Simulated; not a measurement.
Sr2+, configuration [Ar] 3d9.75 4s2 4p6 4d0.25 (fractional occupations, a model configuration).

Method: Dirac Kohn-Sham, revPBE, spin-unpolarised, spherical densities, finite nucleus; open shells are shared between the two j in proportion to 2j + 1; Fermi nuclear charge, rms radius 4.224 fm; computed with a radial shooting solver on a logarithmic mesh with Libxc functionals.

Energy parts (hartree):
part                       energy
total                 -3178.13388
kinetic                3273.82033
electron-nucleus      -7645.43154
Hartree                1298.19191
exchange-correlation   -104.71458

Orbitals (lengths in bohr, moments of r in powers of bohr; r(max) is where P^2 peaks):
| orbital | occ. | eigenvalue (hartree) | <r> | r(max) | <r^2> | <r^4> | small-component weight |
|---|---|---|---|---|---|---|---|
| 1s1/2 | 2 | -586.2091 | 0.03916 | 0.02553 | 0.002067 | 0.00001102 | 1.91e-02 |
| 2s1/2 | 2 | -80.01537 | 0.1722 | 0.1452 | 0.03500 | 0.002119 | 3.84e-03 |
| 2p1/2 | 2 | -72.87532 | 0.1475 | 0.1137 | 0.02669 | 0.001435 | 3.83e-03 |
| 2p3/2 | 4 | -70.36175 | 0.1516 | 0.1172 | 0.02810 | 0.001574 | 3.73e-03 |
| 3s1/2 | 2 | -12.95790 | 0.4907 | 0.4355 | 0.2765 | 0.1198 | 9.73e-04 |
| 3p1/2 | 2 | -10.36563 | 0.4899 | 0.4243 | 0.2803 | 0.1305 | 9.20e-04 |
| 3p3/2 | 4 | -9.97792 | 0.5002 | 0.4332 | 0.2920 | 0.1415 | 8.92e-04 |
| 3d3/2 | 3.9 | -5.43606 | 0.4929 | 0.3741 | 0.2957 | 0.1777 | 7.78e-04 |
| 3d5/2 | 5.85 | -5.36803 | 0.4965 | 0.3768 | 0.3000 | 0.1826 | 7.70e-04 |
| 4s1/2 | 2 | -2.06475 | 1.339 | 1.183 | 2.035 | 6.342 | 1.87e-04 |
| 4p1/2 | 2 | -1.41619 | 1.507 | 1.294 | 2.603 | 10.89 | 1.49e-04 |
| 4p3/2 | 4 | -1.37132 | 1.537 | 1.320 | 2.709 | 11.79 | 1.44e-04 |
| 4d3/2 | 0.1 | -0.51135 | 2.379 | 1.830 | 6.742 | 83.94 | 6.39e-05 |
| 4d5/2 | 0.15 | -0.50803 | 2.394 | 1.843 | 6.829 | 85.99 | 6.31e-05 |
| 5s1/2 | 0 | -0.51522 | 3.531 | 3.201 | 13.96 | 283.0 | 3.36e-05 |
| 5p1/2 | 0 | -0.38463 | 4.173 | 3.783 | 19.52 | 554.3 | 2.53e-05 |
| 5p3/2 | 0 | -0.37869 | 4.231 | 3.840 | 20.05 | 584.1 | 2.48e-05 |

The highest occupied level is 4d5/2 at -13.824 eV. The configuration is held as typed, so some empty levels lie below it. Summed over all electrons, <r^2> = 27.24 bohr^2, which gives a Langevin (diamagnetic) susceptibility term of -21.6 x 10^-6 cm^3/mol.

The calculation behind this took 0.12 s of wall time on one thread of Arm Neoverse V2. The host was shared, so the time is rough.
